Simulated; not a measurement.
Input for the program: U-PBE/cc-pV(T+d)Z on BClH2 (SMILES BCl), a point of a bond scan (R = 1.304 Å). Files ending in .json are basis or fitting sets from the Basis Set Exchange.

Input:
```yaml
crystal:
  periodic: [false, false, false]
  atoms:
    - {symbol: B, position_ang: [-0.01674942, -0.39900588, -1.11834023]}
    - {symbol: H, position_ang: [-1.17048779, -0.49910084, -1.71753687]}
    - {symbol: H, position_ang: [1.01635248, -0.68323555, -1.62530308]}
    - {symbol: Cl, position_ang: [0.00782336, 0.18636860, 0.52235698]}
basis:
  gaussian:
    orbitals: cc-pV_T+d_Z.json
hamiltonian:
  xc: {name: PBE}
magnetization: {spin_polarized: true, initial_magnetization: 0}
```

The head of its log:

```
WARN dft: RAYON_NUM_THREADS=1 ignored (pool sized by the plan → 1); use --threads N
Functional definition: PBE
integrals: 0.02 GiB planned
649 factors; their error is unknown
mean field: 0.25 GiB planned
mean field evaluation 1: about -13224.2121 eV, gradient 1.7e1 eV
mean field evaluation 2: about -13222.3401 eV, gradient 2.5e1 eV
```

Question: Give the final energy of this run.

Answer: -486.0507 hartree.
